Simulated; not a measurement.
Two structures of CH₇FSSi, singlet, reached by relaxing down either side of one saddle point (PBE0-D4/def2-TZVP). Energies are electronic, without zero-point energy. Program: an electronic-structure code. Basis: def2-TZVPP and def2-QZVPP. Cores are frozen in the correlated methods. Extrapolation: Hartree–Fock as exp(−7.88 √X), correlation as X^−2.97. First:

Si1  (-0.209, 0.401, -0.278)
S2  (0.579, -1.610, -0.398)
H3  (-0.455, 0.745, -1.699)
H4  (-1.489, 0.370, 0.471)
C5  (1.009, 1.561, 0.519)
H6  (-1.438, -2.417, -0.743)
F7  (-2.341, -2.643, -0.853)
H8  (0.572, -1.822, 0.929)
H9  (0.603, 2.577, 0.534)
H10  (1.216, 1.264, 1.549)
H11  (1.952, 1.573, -0.032)
(Å)

Second:

```
11
angstrom
Si -1.0961 0.7216 -0.3591
S 1.3541 -2.4529 -0.7992
H -0.8163 0.5954 -1.8110
H -2.2395 1.6448 -0.1460
C 0.4031 1.2465 0.5907
H 0.0689 -2.3635 -0.4206
F -1.5758 -0.7288 0.1537
H 1.7583 -2.7419 0.4469
H 0.7240 2.2393 0.2629
H 0.1959 1.2934 1.6621
H 1.2235 0.5461 0.4194
```

Task: Which bonds change from the first to the second?

Result: CH₆SSi ([CH3][SiH2][SH]) + HF → CH₅FSi ([CH3][SiH2][F]) + H₂S; bonds formed: Si1–F7, S2–H6; bonds broken: Si1–S2, H6–F7.

Task: Give the saddle point's structure and its height above each. (An estimate is asked for; the value comes from the calculation.)

Result: The calculation gives: 32.78 kcal/mol above the first and 47.89 kcal/mol above the second (CCSD(T) at an estimated basis limit (MP2 extrapolated from triple and quadruple zeta, plus CCSD(T) − MP2 in triple zeta)).
```tsv
atom	x (Å)	y (Å)	z (Å)
Si1	-0.6000	0.2359	-0.4024
S2	0.8419	-1.7441	-0.5605
H3	-0.5834	0.4482	-1.8656
H4	-1.8413	0.8245	0.1762
C5	0.7166	1.2037	0.5155
H6	-0.7773	-1.9650	-0.4405
F7	-1.7237	-1.3768	-0.3300
H8	1.0646	-1.8585	0.7595
H9	0.4299	2.2606	0.5127
H10	0.7659	0.8873	1.5614
H11	1.7067	1.0843	0.0737
```

No T1 diagnostic of these runs exceeds 0.013.

Labels in which every atom is bracketed show which atoms are joined, not bond orders.

For scale, one of the runs: CCSD(T)/def2-TZVPP, 244 basis functions, launched by `dft run in.yaml --threads 4 --pin off --events-out ev --progress --plain --max-ram 9574MiB`. Time: 2.3 min of wall clock on 4 CPU threads of an Intel Xeon; the host was shared. Peak host memory: 4.7 GiB.
